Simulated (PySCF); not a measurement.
A mixed set of molecules.

All values: wB97X-D/def2-SVPD (PySCF) at PBE0-D3(BJ)/def2-SVP geometries, gas phase, one conformer each. Core orbitals are frozen in the response; Δα² is half the sum of the squared differences of the principal polarisabilities. The calculation is non-relativistic, for arsenic too.

Question: Rank by dipole moment, highest first.
A. `N#Cc1cscn1` (4-cyanothiazole)
B. `[CH:1]#[C:2][CH2:3][AsH2:4]` with C2–C3–As4–H -46° and 46°
C. `[CH3:1][NH:2][CH:3]=[O:4]` with C1–N2–C3–O4 0°
D. `[O:1]=[C:2]([OH:3])[c:4]1[n:5][cH:6][n:7][c:8]([Cl:9])[n:10]1` with O1–C2–O3–H 0°, O1–C2–C4–N5 -5°
E. `[N:1]#[C:2][CH2:3][c:4]1[cH:5][cH:6][c:7]([F:8])[cH:9][cH:10]1` with C2–C3–C4–C5 90°

Answer: A (5.27 D), C (4.03 D), E (3.62 D), D (0.52 D), B (0.28 D).

Question: Rank by HOMO energy, lowest first.
A. `N#CCc1ccc(F)cc1`
B. `N#Cc1cscn1`
C. `O=CNC`
D. `O=C(O)c1ncnc(Cl)n1`
E. `C#CC[AsH2]`

Answer: D (-10.47 eV), B (-9.78 eV), C (-9.51 eV), A (-9.33 eV), E (-8.87 eV).

Question: Rank by vertical ionisation energy (ΔSCF), highest first.
A. `N#CCc1ccc(F)cc1`
B. `C#CC[AsH2]`
C. `O=C(O)c1ncnc(Cl)n1`
D. `CNC=O`

Answer: C (10.69 eV), D (9.99 eV), A (9.44 eV), B (9.23 eV).

All values together:

```csv
SMILES,formula,μ (D),HOMO (eV),LUMO (eV),α (Å³),Δα (Å³),electrons,α per electron (Å³),ΔSCF removal energy (eV)
N#CCc1ccc(F)cc1,C8H6FN,3.62,-9.33,0.69,13.91,6.30,70,0.199,9.44
O=C(O)c1ncnc(Cl)n1,C4H2ClN3O2,0.52,-10.47,-1.24,12.61,8.25,80,0.158,10.69
C#CC[AsH2],C3H5As,0.28,-8.87,1.59,10.13,4.88,56,0.181,9.23
N#Cc1cscn1,C4H2N2S,5.27,-9.78,-0.20,10.91,7.81,56,0.195,–
CNC=O,C2H5NO,4.03,-9.51,2.15,5.71,2.30,32,0.179,9.99
```

Conformers: `[N:1]#[C:2][CH2:3][c:4]1[cH:5][cH:6][c:7]([F:8])[cH:9][cH:10]1` with C2–C3–C4–C5 90°; `[O:1]=[C:2]([OH:3])[c:4]1[n:5][cH:6][n:7][c:8]([Cl:9])[n:10]1` with O1–C2–O3–H 0°, O1–C2–C4–N5 -5°; `[CH:1]#[C:2][CH2:3][AsH2:4]` with C2–C3–As4–H -46° and 46°; `[CH3:1][NH:2][CH:3]=[O:4]` with C1–N2–C3–O4 0°.

A dash marks a removal energy that wasn't run or isn't settled.

Time and hardware: 5 timed runs behind this (TDDFT wB97X-D/def2-SVPD; inputs of 9 to 16 atoms) took 28 s to 7 min of wall time each (median 35 s), on one thread (processor not recorded).
